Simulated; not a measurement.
Consider the ligand exchange at a B–C bond: `CBC(C)N` + H₂S → `CBS` + `CCN`.

Program: an electronic-structure code. Geometries: PBE0-D4/def2-TZVP. ΔE: electronic, gas phase. CCSD(T)/CBS is the MP2 limit (def2-TZVPP, def2-QZVPP) plus CCSD(T) − MP2 in def2-TZVPP, frozen cores. This one scheme is used for every species. DFT in def2-TZVPP. B3LYP here is the variant with VWN-RPA as its local correlation; programs differ in this. One conformer a species, not always the lowest.

`CBC(C)N`:

Cartesian coordinates in Å:
```
C -1.250 0.463 -1.624
B 0.047 -0.173 -1.051
C 0.281 -0.441 0.475
C 1.626 0.131 0.925
N -0.771 0.066 1.346
H -1.960 -0.368 -1.772
H -1.732 1.160 -0.934
H -1.130 0.928 -2.604
H 0.917 -0.552 -1.791
H 0.385 -1.547 0.528
H 1.823 -0.122 1.971
H 1.627 1.221 0.847
H 2.446 -0.264 0.322
H -0.629 -0.237 2.303
H -1.682 -0.266 1.059
```

H₂S:

Z-matrix (Å, degrees):
```
S
H 1 1.341
H 1 1.341 2 92.3
```

`CBS`:

Z-matrix (Å, degrees):
```
C
B 1 1.558
H 1 1.096 2 109.5
H 1 1.096 2 109.6 3 115.0
H 1 1.092 2 115.2 3 -122.5
S 2 1.782 1 119.7 3 122.5
H 2 1.195 1 121.8 3 -57.5
H 6 1.343 2 98.9 1 -180.0
```

`CCN`:

Cartesian coordinates in Å:
```
C -0.334 0.130 -1.011
C -0.241 -0.467 0.385
N 0.713 0.165 1.281
H -1.071 -0.397 -1.624
H 0.630 0.074 -1.525
H -0.628 1.183 -0.967
H 0.019 -1.528 0.314
H -1.224 -0.432 0.866
H 0.489 1.146 1.397
H 1.645 0.127 0.885
```

```
             level  ΔE (eV)
             B3LYP    -1.10
SCS-MP2/def2-TZVPP    -1.05
```

(1) What does CCSD(T)/CBS give? (An estimate is asked.)

Largest T1 diagnostic among the species: 0.013.

## Answers

(1) Computed: -1.02 eV. The listed levels differ from it by -0.08, -0.03 eV.

The D4 term adds +0.06 eV with B3LYP and +0.03 eV with PBE0; it sums over pairs of atoms, weighted by their polarisabilities, and B3LYP, whose exchange is more repulsive, gets the larger term.

CCSD(T)/CBS has its own doubt, a few kJ/mol and more with outer-core shells, so smaller differences from it don't rank the levels.

Wall times of runs on species here (3 to 15 atoms): PBE0-D4/def2-TZVPP single point (4 runs), 0.25 to 3.4 s each on 2 to 4 threads; CCSD(T)/def2-QZVPP single point, 8 s on 2 threads; PBE0-D4/def2-TZVP relaxation (4 runs), 0.6 to 53 s each on 2 to 4 threads; MP2/def2-QZVPP single point (3 runs), 8.5 to 38 s each on 2 to 4 threads; CCSD(T)/def2-TZVPP single point (4 runs), 0.3 s to 15 min each on 2 to 4 threads; PBE0-D4/def2-TZVP vibrational analysis (3 runs), 2.9 to 62 s each on 2 threads. The processor was Arm Neoverse V1 (where recorded). Some hosts were shared with other jobs. The program was a development build.
